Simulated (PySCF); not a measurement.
## What settings do to a single point of Sm4S4

The sound run of Sm4S4 (singlet in the valence; each metal's 4f electrons, 6 of them, lie in its core potential, out of spins and levels) uses PySCF 2.14.0, RKS BP86, Sm lcecp-0-SVP with ECP52, S def2-SVP; non-relativistic Hamiltonian with scalar-relativistic core potentials where named; density fitting; no spin-orbit coupling, grid (50, 194), threshold 1e-8 Eh and 55 cycles, at the relaxed geometry:

```xyz
8

Sm    1.4015    1.4015    1.4015
Sm    1.4015   -1.4015   -1.4015
Sm   -1.4015    1.4015   -1.4015
Sm   -1.4015   -1.4015    1.4015
S     1.4495    1.4495   -1.4495
S     1.4495   -1.4495    1.4495
S    -1.4495    1.4495    1.4495
S    -1.4495   -1.4495   -1.4495
```

There Sm1 has a Mulliken charge of 0.54 e and the dipole about the centre of mass is 0.00 D. Each run below changes one thing and starts from free metal ions and neutral atoms unless it says otherwise; with 55 cycles, smearing, a level shift and second-order steps follow where DIIS fails, and their cycles count. Energy shifts count from the sound run. On f atoms grids over 110 angular points are at least (60, 302).

```tsv
change	outcome	cycles	energy shift (eV)	largest force component (eV/Å)	charge on Sm1 (e)	dipole about the centre of mass (D)
Sm2 put 0.8 Å from Sm1, limit 99 cycles	converged	34	557.70	1263.14	0.15	9.58
grid (99, 590)	converged	15	0.0014	0.00	0.54	0.00
```

(1) One further run converged with energy shift (eV) 1.12, largest force component (eV/Å) 1.43, charge on Sm1 (e) 0.51, dipole about the centre of mass (D) 0.00. Which change was it?
A. charge changed by +4, spin kept, limit 67 cycles
B. all coordinates × 0.94
C. threshold 1e-05

(2) And the other changes listed?

Unsound on purpose, so not properties of the compound: Sm2 put 0.8 Å from Sm1, limit 99 cycles.

Forces carry noise of the integration grid, about 0.01 to 0.03 eV/Å.

An lcecp potential fixes the number of 4f electrons, so in runs with it no electron can move into or out of that shell.

## Answers

(1) B.

(2) 
```
                                          change        outcome  cycles  energy shift (eV)  largest force component (eV/Å)  charge on Sm1 (e)  dipole about the centre of mass (D)
                                 threshold 1e-05      converged      15             0.0000                            0.01               0.54                                 0.01
charge changed by +4, spin kept, limit 67 cycles  not converged      67                  –                               –                  –                                    –
```

Timing: 7 timed runs behind this (inputs of 8 atoms; 1 unconverged or failed) lasted 24 to 68 s of wall time each (median 45 s), on 4 threads of Arm Neoverse V2. The hosts were shared, so the times are rough.
